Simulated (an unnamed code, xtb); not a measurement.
One start relaxed at several levels (xtb for GFN2-xTB, else the unnamed code in def2-TZVP; correlated levels with the program's default frozen cores; the unnamed code runs restricted): [GaHF]+, start shape: linear.

```xyz
3

Ga     0.0276     0.0584     0.0615
H      0.5141     1.0897     1.1470
F     -0.5417    -1.1482    -1.2086
```
Charge +1, spin multiplicity 1.

Bonds are judged by distance (1.2 times the sum of covalent radii, 1.32 for bridging hydrogen, 1.5 where pieces are held stiffly; atoms across a flat four-ring of two O, N, S or halogen bridges, and doubly bridged s-block atoms, are not joined).

```tsv
level	first stationary point	lowering from it (kcal/mol)	final structure	point group	F–Ga bonds (Å)	Ga–H bonds (Å)	lowest mode (cm⁻¹)	rough cost (core-s, shared machine)
GFN2-xTB	minimum	0.0	same bonds, linear	C∞v	1.718	1.547	322	-
HF	minimum	0.0	same bonds, linear	C∞v	1.657	1.513	489	10
r2SCAN	minimum	0.0	same bonds, linear	C∞v	1.669	1.506	482	20
MP2	minimum	0.0	same bonds, linear	C∞v	1.670	1.504	488	30
CCSD(T)	minimum	0.0	same bonds, linear	C∞v	1.671	1.514	473	300
```
